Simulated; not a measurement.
The numbers below are computed, except where a source is named.
Species: As2+. Configuration: [Ar] 3d10 4s2 4p1. Level of theory: non-relativistic Kohn-Sham, BLYP, spin-unpolarised, spherical densities, point nucleus (a radial shooting solver on a logarithmic mesh with Libxc functionals).

Unscreened Slater integrals over Kohn-Sham orbitals (hartree). Empty in this configuration: 5s.

F0(4p,4p): 0.41794
F2(4p,4p): 0.22030
F0(4p,4s): 0.44963
G1(4p,4s): 0.29989
F0(4p,3d): 0.54210
F2(4p,3d): 0.11202
G1(4p,3d): 0.040181
G3(4p,3d): 0.035921
F0(4p,3p): 0.54553
F2(4p,3p): 0.10261
G0(4p,3p): 0.025488
G2(4p,3p): 0.029359
F0(4p,5s): 0.25115
G1(4p,5s): 0.027731
F0(4s,4s): 0.49125
F0(4s,3d): 0.62513
G2(4s,3d): 0.057113
F0(4s,3p): 0.63015
G1(4s,3p): 0.041270
F0(4s,5s): 0.25752
G0(4s,5s): 0.016696
F0(3d,3d): 1.3715
F2(3d,3d): 0.64611
F4(3d,3d): 0.40429
F0(3d,3p): 1.4051
F2(3d,3p): 0.66958
G1(3d,3p): 0.81550
G3(3d,3p): 0.50154
F0(3d,5s): 0.28125
G2(3d,5s): 0.0096801
F0(3p,3p): 1.4530
F2(3p,3p): 0.72740
F0(3p,5s): 0.28224
G1(3p,5s): 0.0078701
F0(5s,5s): 0.20506

Derived for the open shells (J is the average intra-shell exchange parameter used in DFT+U). 4p: J = F2/5 = 0.04406 hartree.

Run time: the run behind this took 0.13 s of wall time on one thread (processor not recorded).
